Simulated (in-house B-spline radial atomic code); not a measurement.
Ionisation energies along the 39-electron series, configuration 1s2 2s2 2p6 3s2 3p6 3d10 4s2 4p6 4d3/2(3), as differences of self-consistent energies. Dirac energy differences include first-order Breit, QED and recoil terms. NIST's values go from ground level to ground level; the uncertainty of those that are theory runs from under 0.1 % in few-electron ions to several per cent in heavy many-electron ones. Computed with an all-electron radial atomic-structure program (B-spline basis): Dirac-Hartree-Fock, jj configuration that fills j = l - 1/2 first, finite nuclei.

A number in brackets counts the electrons of a j subshell.

| ion | configuration after | ionisation energy (eV) | IE/(q+1)² (eV) | -ε less Coulomb ΔSCF (eV) | Breit and QED recoil part (eV) | tabulated value (eV) | tabulated kind | computed minus tabulated (eV) |
| --- | --- | --- | --- | --- | --- | --- | --- | --- |
| Au40+ | [Kr] 4d3/2(2) | 1904.6 | 1.133 | 1.0423 | -1.2898 | 1904 | tabulated theory | 1 |
| Hg41+ | [Kr] 4d3/2(2) | 1989.2 | 1.1277 | 1.0471 | -1.3765 | 1989 | tabulated theory | 0 |
| Tl42+ | [Kr] 4d3/2(2) | 2075.7 | 1.1226 | 1.0518 | -1.4669 | 2075 | tabulated theory | 1 |
| Pb43+ | [Kr] 4d3/2(2) | ? | ? | ? | ? | ? | tabulated theory | ? |
| Bi44+ | [Kr] 4d3/2(2) | 2254.2 | 1.1132 | 1.0611 | -1.6592 | 2253 | tabulated theory | 1 |
| Po45+ | [Kr] 4d3/2(2) | 2346.2 | 1.1088 | 1.0657 | -1.7612 | 2345 | tabulated theory | 1 |
| At46+ | [Kr] 4d3/2(2) | 2440.0 | 1.1046 | 1.0703 | -1.8673 | 2439 | tabulated theory | 1 |
| Rn47+ | [Kr] 4d3/2(2) | ? | ? | ? | ? | ? | tabulated theory | ? |
| Fr48+ | [Kr] 4d3/2(2) | 2633.2 | 1.0967 | 1.0793 | -2.0918 | 2631 | tabulated theory | 2 |
| Ra49+ | [Kr] 4d3/2(2) | 2732.6 | 1.093 | 1.0837 | -2.2105 | 2731 | tabulated theory | 2 |
| Ac50+ | [Kr] 4d3/2(2) | 2833.8 | 1.0895 | 1.0881 | -2.3336 | 2833 | tabulated theory | 1 |
| Th51+ | [Kr] 4d3/2(2) | ? | ? | ? | ? | ? | tabulated theory | ? |
| Pa52+ | [Kr] 4d3/2(2) | 3041.9 | 1.0829 | 1.0969 | -2.5931 | 3040 | tabulated theory | 2 |

(1) Fill in the row of Pb43+.

(2) Fill in the row of Rn47+.

(3) Fill in the row of Th51+.

## Answers

(1) ionisation energy (eV): 2164.0; IE/(q+1)² (eV): 1.1178; -ε less Coulomb ΔSCF (eV): 1.0565; Breit and QED recoil part (eV): -1.5611; tabulated value (eV): 2163; computed minus tabulated (eV): 1.

(2) ionisation energy (eV): 2535.7; IE/(q+1)² (eV): 1.1006; -ε less Coulomb ΔSCF (eV): 1.0748; Breit and QED recoil part (eV): -1.9774; tabulated value (eV): 2535; computed minus tabulated (eV): 1.

(3) ionisation energy (eV): 2936.9; IE/(q+1)² (eV): 1.0861; -ε less Coulomb ΔSCF (eV): 1.0925; Breit and QED recoil part (eV): -2.4611; tabulated value (eV): 2935; computed minus tabulated (eV): 2.

Run times: 26 timed runs behind this took 0.33 to 0.58 s of wall time each (median 0.53 s), on one thread (processor not recorded).
